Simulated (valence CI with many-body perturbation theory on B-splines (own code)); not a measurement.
E1 transitions of Lv CI

Level of theory: valence CI with perturbative core correlation (CI+MBPT): six valence electrons over a frozen Dirac-Fock core [Ne], radial functions for each j: 9 s, 9 p, 8 d, 6 f, 3 g, 1 h, with the one-electron correlation potential Σ1, the two-electron term Σ2, the three-electron term Σ3, Breit, model QED; selected CI, second order for the rest, scaled by the run's own slope (own B-spline code, finite nucleus).

No measured spectrum was set against this ion. As an estimate, large intervals hold to a few tenths of a per cent, small ones and those within an open d or f shell to about a per cent. Among the levels kept, up to 1800 cm⁻¹ of a level comes from second order outside the variational space, and about a tenth of that is noise between levels of different J, which matters for small intervals. The start configuration was taken from a lighter ion of the sequence.

Lines 151 to 194 of 194 in falling wavelength, among levels below 37012 × 10³ cm⁻¹, chosen from the strongest by gf and those to the six lowest levels. Wavelengths and rates use the calculated energies. Electric multipoles are in the length gauge with retardation, E1 and E2 with the static RPA response of the core. Weak lines are less certain than strong ones. Lines between different terms over intervals too small for the method are left out, as are lines whose strength nearly cancels. The highest levels of a list are the least certain.

Levels are named by their leading jj configuration (3d3/2^4 stands for four electrons in 3d with j = 3/2), which in mixed levels can hold well under half, so a name can repeat and another be missing. Letters in brackets count levels of one name in rising energy.

```tsv
λ vac (nm)	Upper	Lower	A (s⁻¹)	S (a.u.)
0.3109	(3s^2 3p1/2 3p3/2^2 3d3/2) J=1 [a]	(3s^2 3p1/2^2 3p3/2^2) J=0	1.67e+13	7.42e-04
0.3102	(3s 3p1/2^2 3p3/2^3) J=2	(3s^2 3p1/2^2 3p3/2^2) J=2	7.61e+13	5.61e-03
0.3099	(3s 3p1/2^2 3p3/2^2 3d3/2) J=1 [b]	(3s^2 3p1/2^2 3p3/2 3d3/2) J=0	6.63e+11	2.92e-05
0.3098	(3s 3p1/2^2 3p3/2^2 3d3/2) J=1 [b]	(3s^2 3p1/2^2 3p3/2 3d3/2) J=1	2.14e+12	9.40e-05
0.3091	(3s^2 3p1/2 3p3/2 3d3/2^2) J=2 [a]	(3s^2 3p1/2^2 3p3/2 3d3/2) J=1	1.47e+13	1.07e-03
0.3090	(3s^2 3p1/2 3p3/2 3d3/2^2) J=2 [a]	(3s^2 3p1/2^2 3p3/2 3d3/2) J=3	1.82e+12	1.33e-04
0.3087	(3s^2 3p1/2 3p3/2^2 3d3/2) J=1 [b]	(3s^2 3p1/2^2 3p3/2^2) J=0	1.98e+13	8.60e-04
0.3085	(3s 3p1/2^2 3p3/2^2 3d3/2) J=1 [b]	(3s^2 3p1/2^2 3p3/2 3d3/2) J=2	7.60e+13	3.30e-03
0.3082	(3s 3p1/2^2 3p3/2^2 3d3/2) J=1 [c]	(3s^2 3p1/2^2 3p3/2 3d3/2) J=0	1.58e+13	6.85e-04
0.3082	(3s 3p1/2^2 3p3/2^2 3d3/2) J=0	(3s^2 3p1/2^2 3p3/2 3d3/2) J=1	8.37e+13	1.21e-03
0.3081	(3s 3p1/2^2 3p3/2^2 3d3/2) J=1 [c]	(3s^2 3p1/2^2 3p3/2 3d3/2) J=1	1.14e+13	4.95e-04
0.3081	(3s^2 3p1/2 3p3/2^2 3d3/2) J=1 [a]	(3s^2 3p1/2^2 3p3/2^2) J=2	3.38e+13	1.47e-03
0.3081	(3s 3p1/2^2 3p3/2^2 3d3/2) J=3 [b]	(3s^2 3p1/2^2 3p3/2 3d3/2) J=3	7.03e+13	7.10e-03
0.3078	(3s^2 3p1/2 3p3/2 3d3/2^2) J=2 [a]	(3s^2 3p1/2^2 3p3/2 3d3/2) J=2	2.54e+13	1.83e-03
0.3073	(3s 3p1/2^2 3p3/2^2 3d3/2) J=2 [b]	(3s^2 3p1/2^2 3p3/2 3d3/2) J=1	1.87e+12	1.34e-04
0.3071	(3s 3p1/2^2 3p3/2^2 3d3/2) J=2 [b]	(3s^2 3p1/2^2 3p3/2 3d3/2) J=3	8.07e+13	5.77e-03
0.3069	(3s 3p1/2^2 3p3/2^2 3d3/2) J=3 [b]	(3s^2 3p1/2^2 3p3/2 3d3/2) J=2	4.01e+13	4.00e-03
0.3069	(3s 3p1/2^2 3p3/2^2 3d3/2) J=1 [c]	(3s^2 3p1/2^2 3p3/2 3d3/2) J=2	9.09e+12	3.89e-04
0.3067	(3s^2 3p1/2 3p3/2^2 3d3/2) J=2 [a]	(3s^2 3p1/2^2 3p3/2^2) J=2	5.14e+11	3.66e-05
0.3060	(3s 3p1/2^2 3p3/2^2 3d3/2) J=2 [b]	(3s^2 3p1/2^2 3p3/2 3d3/2) J=2	1.01e+12	7.12e-05
0.3059	(3s^2 3p1/2 3p3/2^2 3d3/2) J=1 [b]	(3s^2 3p1/2^2 3p3/2^2) J=2	2.84e+13	1.21e-03
0.3059	(3s^2 3p1/2 3p3/2^2 3d3/2) J=3 [a]	(3s^2 3p1/2^2 3p3/2^2) J=2	2.86e+12	2.82e-04
0.3054	(3s^2 3p1/2 3p3/2 3d3/2^2) J=3	(3s^2 3p1/2^2 3p3/2 3d3/2) J=3	3.24e+13	3.19e-03
0.3054	(3s^2 3p1/2 3p3/2 3d3/2^2) J=4	(3s^2 3p1/2^2 3p3/2 3d3/2) J=3	8.65e+13	1.09e-02
0.3048	(3s^2 3p1/2 3p3/2 3d3/2^2) J=1 [a]	(3s^2 3p1/2^2 3p3/2 3d3/2) J=0	1.46e+14	6.13e-03
0.3047	(3s^2 3p1/2 3p3/2 3d3/2^2) J=1 [a]	(3s^2 3p1/2^2 3p3/2 3d3/2) J=1	1.30e+14	5.43e-03
0.3043	(3s^2 3p1/2 3p3/2 3d3/2^2) J=3	(3s^2 3p1/2^2 3p3/2 3d3/2) J=2	1.65e+14	1.60e-02
0.3042	(3s 3p1/2^2 3p3/2^2 3d3/2) J=2 [c]	(3s^2 3p1/2^2 3p3/2 3d3/2) J=1	1.85e+14	1.28e-02
0.3041	(3s 3p1/2^2 3p3/2^2 3d3/2) J=2 [c]	(3s^2 3p1/2^2 3p3/2 3d3/2) J=3	3.42e+12	2.37e-04
0.3034	(3s^2 3p1/2 3p3/2 3d3/2^2) J=1 [a]	(3s^2 3p1/2^2 3p3/2 3d3/2) J=2	2.77e+12	1.15e-04
0.3030	(3s^2 3p1/2 3p3/2^2 3d3/2) J=2 [b]	(3s^2 3p1/2^2 3p3/2^2) J=2	1.20e+13	8.25e-04
0.3030	(3s 3p1/2^2 3p3/2^2 3d3/2) J=2 [c]	(3s^2 3p1/2^2 3p3/2 3d3/2) J=2	1.84e+14	1.26e-02
0.3011	(3s^2 3p1/2 3p3/2^2 3d3/2) J=1 [c]	(3s^2 3p1/2^2 3p3/2^2) J=0	2.87e+13	1.16e-03
0.3008	(3s^2 3p1/2 3p3/2^2 3d3/2) J=3 [b]	(3s^2 3p1/2^2 3p3/2^2) J=2	2.44e+14	2.30e-02
0.3000	(3s^2 3p1/2 3p3/2 3d3/2^2) J=1 [b]	(3s^2 3p1/2^2 3p3/2 3d3/2) J=0	1.11e+13	4.42e-04
0.2999	(3s^2 3p1/2 3p3/2 3d3/2^2) J=1 [b]	(3s^2 3p1/2^2 3p3/2 3d3/2) J=1	1.54e+14	6.16e-03
0.2996	(3s^2 3p1/2 3p3/2 3d3/2^2) J=2 [b]	(3s^2 3p1/2^2 3p3/2 3d3/2) J=1	9.33e+13	6.19e-03
0.2995	(3s^2 3p1/2 3p3/2 3d3/2^2) J=2 [b]	(3s^2 3p1/2^2 3p3/2 3d3/2) J=3	1.61e+12	1.07e-04
0.2994	(3s^2 3p1/2 3p3/2^2 3d3/2) J=2 [c]	(3s^2 3p1/2^2 3p3/2^2) J=2	3.88e+14	2.57e-02
0.2994	(3s^2 3p1/2 3p3/2^2 3d3/2) J=1 [d]	(3s^2 3p1/2^2 3p3/2^2) J=0	3.38e+14	1.34e-02
0.2987	(3s^2 3p1/2 3p3/2 3d3/2^2) J=1 [b]	(3s^2 3p1/2^2 3p3/2 3d3/2) J=2	1.27e+14	5.02e-03
0.2984	(3s^2 3p1/2 3p3/2^2 3d3/2) J=1 [c]	(3s^2 3p1/2^2 3p3/2^2) J=2	3.17e+14	1.25e-02
0.2984	(3s^2 3p1/2 3p3/2 3d3/2^2) J=2 [b]	(3s^2 3p1/2^2 3p3/2 3d3/2) J=2	2.58e+14	1.69e-02
0.2968	(3s^2 3p1/2 3p3/2^2 3d3/2) J=1 [d]	(3s^2 3p1/2^2 3p3/2^2) J=2	2.56e+14	9.91e-03
```

Cost: the calculation behind this took 7.2 min of wall time on one thread of Intel Xeon at 2.3 GHz. The host was shared, so the time is rough.
